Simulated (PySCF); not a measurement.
## AsH2S2F

The system: AsH2S2F, a small molecule; neutral, singlet. The structure, one conformer, was relaxed in the gas phase by PBE0-D3(BJ)/def2-SVP. No frequency run checks that it is a minimum.

SMILES: F[As](S)S

```tsv
atom	x (Å)	y (Å)	z (Å)
S1	-1.290	-0.755	1.074
As2	-0.107	-0.049	-0.687
S3	1.790	-0.071	0.494
F4	-0.494	1.665	-0.641
H5	-2.431	-0.839	0.353
H6	2.555	0.018	-0.616
```

Shieldings: GIAO PBE0/pcSseg-2. Shifts are against computed references at the same level: H TMS (σ 31.24 ppm). Core levels by delta-SCF with SCAN, pcX-2 on the ionised atom and pcseg-1 elsewhere, spin-free X2C (2p3/2 is the spin-free 2p value less a third of a first-order spin-orbit splitting); from the vacuum level, for chosen atoms.

(1) Give the NMR and core-level values of the distinct atoms.

(2) By CAM-B3LYP/def2-SVPD (TDDFT singlets, Tamm-Dancoff triplets, ionisation by delta-SCF), where does absorption start, and what does vertical ionisation take?

Results:

(1) 
```tsv
atoms	bonded to	σ (ppm)	δ (ppm)	core level (eV)
S1 S3	1 As + 1 H	483.0	-	2p3/2 169.75
As2	1 F + 2 S	755.4	-	-
F4	1 As	275.9	-	1s 691.14
H5	1 S	28.42	2.83	-
H6	1 S	28.36	2.89	-
```

Values are those of this one static structure; atoms that internal rotation interchanges would show their mean in an NMR spectrum.

(2) The lowest singlet lies at 5.26 eV (f 0.010), the strongest of the first 6 at 5.90 eV (f 0.048), the lowest triplet at 4.54 eV; vertical ionisation takes 9.99 eV.

Shieldings and excitations lack spin-orbit coupling, which matters at and next to atoms heavier than Zn.

Cost: 3 timed runs behind this (inputs of 6 atoms) took 17 s to 2.2 min of wall time each, on one thread of Arm Neoverse N1. Of these: PBE0/pcSseg-2 NMR shielding, 40 s; TDDFT CAM-B3LYP/def2-SVPD, 2.2 min. This isn't a like-for-like benchmark. The hosts were shared with other jobs.
